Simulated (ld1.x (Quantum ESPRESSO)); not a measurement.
# Configuration tests for cadmium (Cd) (TM)

| Item | Value |
| --- | --- |
| Element | Cd |
| Generator | ld1.x (Quantum ESPRESSO) 7.5 |
| Type | norm-conserving Troullier–Martins (Kleinman–Bylander form) |
| Functional | PBE |
| Relativity | scalar-relativistic |
| Frozen core | [Kr] |
| Valence charge | 12 |
| Reference configuration | 4d10 5s2 5p0 |
| Partial waves | 5s (bound): rc 2.60 bohr; 5p (bound, empty): rc 2.25 bohr; 4d (bound): rc 1.70 bohr |
| Local potential | all-electron potential smoothed inside 2.55 bohr (lloc = -1) |
| Core correction | none |

Energies are relative to the spin-unpolarised reference configuration 4d10 5s2 5p0; without spin polarisation the order of configurations can differ from experiment.

```
valence configuration  charge  ΔE all-electron (eV)  error AE − PS (meV)
         4d10 5s1 5p0      +1                 9.272                 +3.8
         4d10 5s0 5p0      +2                26.398                  +26
          4d9 5s0 5p0      +3                64.407                  -39
         4d10 5s0 5p2       0                 9.670                 +4.7
          4d8 5s0 5p0      +4               118.470                 -440
         4d10 5s0 5p1      +1                15.051                  +12
          4d9 5s2 5p0      +1                17.975                  -55
```

Time and hardware: the run behind this took 5 s (wall time) on one thread (processor not recorded).
